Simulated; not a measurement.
The gradient vanishes at this geometry of SiHCl3 (point group C3v).

```xyz
5

Si     0.0064    -0.0040     0.1103
Cl    -1.2921    -1.4443    -0.5451
Cl    -0.6685     1.8418    -0.4623
Cl     1.8615    -0.3359    -0.6890
H      0.0926    -0.0576     1.5861
```
Charge 0, spin multiplicity 1.

Question: A frequency calculation with PBE/def2-TZVP, restricted follows. What does it show?

Answer: Minimum. Modes (cm⁻¹): 165, 165, 240, 473, 578, 578 (the lowest ones).
